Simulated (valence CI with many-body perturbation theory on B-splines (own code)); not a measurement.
**Valence orbitals of Cf XCII**

Calculated by relativistic CI+MBPT: five valence electrons over a frozen Dirac-Fock core [He], a basis of 9 s, 9 p, 8 d, 6 f, 3 g, 1 h functions for each j, with the one-electron correlation potential Σ1 (screened to all orders), the two-electron term Σ2, the three-electron term Σ3, Breit, model QED; selected single and double excitations, second order for the rest (own B-spline code, finite nucleus).

No measured spectrum was set against this ion. As an estimate, large intervals hold to a few tenths of a per cent, small ones and those within an open d or f shell to about a per cent. Among the levels kept, up to 1500 cm⁻¹ of a level comes from second order outside the variational space, and about a tenth of that is noise between levels of different J, which matters for small intervals.

These are the spectroscopic orbitals of the CI (the correlating ones are not listed), shaped by the core and the other valence electrons. h is the expectation value of the core's Dirac-Fock operator, without the valence repulsion; Σ1 is computed up to l = 3 at one energy for each symmetry, that of its lowest orbital but kept below the first core excitation, so for empty shells it is not the orbital's own correlation shift; Breit and QED include the response of the core.

| Orbital | h (hartree) | Σ1 (cm⁻¹) | Breit (cm⁻¹) | QED (cm⁻¹) | ⟨r⟩ (bohr) |
| --- | --- | --- | --- | --- | --- |
| 2s1/2 | -1416.4 | -1977 | 345563 | 483042 | 0.04996 |
| 3s1/2 | -601.45 | -525 | 92300 | 136052 | 0.1207 |
| 4s1/2 | -327.45 | -208 | 35401 | 54627 | 0.2245 |
| 5s1/2 | -204.93 | -102 | 17375 | 27055 | 0.3607 |
| 2p1/2 | -1404.7 | -7108 | 710769 | 76439 | 0.03991 |
| 3p1/2 | -598.29 | -1713 | 179133 | 16318 | 0.1114 |
| 4p1/2 | -326.19 | -663 | 66876 | 6244 | 0.2156 |
| 5p1/2 | -204.31 | -324 | 32588 | 3040 | 0.3524 |
| 2p3/2 | -1191.8 | -2481 | 162427 | 85815 | 0.05030 |
| 3p3/2 | -534.83 | -620 | 47824 | 22830 | 0.1265 |
| 4p3/2 | -299.83 | -246 | 27911 | 9235 | 0.2359 |
| 5p3/2 | -191.01 | -122 | 14096 | 4626 | 0.3778 |
| 3d3/2 | -533.82 | -260 | 5522 | 854 | 0.1061 |
| 4d3/2 | -299.4 | -117 | 3084 | 829 | 0.2159 |
| 5d3/2 | -190.79 | -61.5 | 1410 | 518 | 0.3583 |
| 3d5/2 | -518.6 | -187 | 1636 | 6670 | 0.1107 |
| 4d5/2 | -292.91 | -82.9 | 925 | 3211 | 0.2216 |
| 5d5/2 | -187.46 | -43.3 | 435 | 1725 | 0.3652 |
| 4f5/2 | -292.78 | -17.7 | 29.8 | -699 | 0.1900 |
| 5f5/2 | -187.4 | -10.3 | 24.9 | -327 | 0.3339 |
| 4f7/2 | -289.75 | -15.6 | 9.2 | 701 | 0.1930 |
| 5f7/2 | -185.84 | -8.9 | 7.7 | 391 | 0.3373 |
| 5g7/2 | -185.82 |  | 0.1 | -237 | 0.2941 |
| 5g9/2 | -184.91 |  | 0.0 | 190 | 0.2964 |

Among the shells of the start configuration 2s2 2p3, Σ1 is largest in size for 2p1/2, where it is 0.0023 % of h.

Lowest root of each symmetry, sizes in configuration state functions:

| J | Parity | Roots | Reference | Variational | Second order | Change by selected CI (cm⁻¹) | Change by second order (cm⁻¹) |
| --- | --- | --- | --- | --- | --- | --- | --- |
| 1/2 | even | 13 | 56 | 39994 | 102406 | -65921 | -61 |
| 3/2 | even | 16 | 77 | 39993 | 225124 | -68855 | -583 |
| 5/2 | even | 13 | 67 | 39996 | 306765 | -56924 | -726 |
| 7/2 | even | 5 | 35 | 39987 | 212706 | -53523 | -339 |
| 9/2 | even | 2 | 16 | 31017 | 107931 | -51013 | -18 |
| 1/2 | odd | 12 | 66 | 40000 | 102345 | -54216 | -89 |
| 3/2 | odd | 17 | 100 | 39999 | 233819 | -64162 | -269 |
| 5/2 | odd | 11 | 85 | 39997 | 304107 | -50375 | -726 |
| 7/2 | odd | 6 | 54 | 39998 | 262318 | -43834 | -573 |
| 9/2 | odd | 2 | 22 | 39993 | 182458 | -39219 | -50 |

Run time: the run behind this needed 2.4 min of wall time on one thread of Arm Neoverse V2. The host was shared with other jobs.
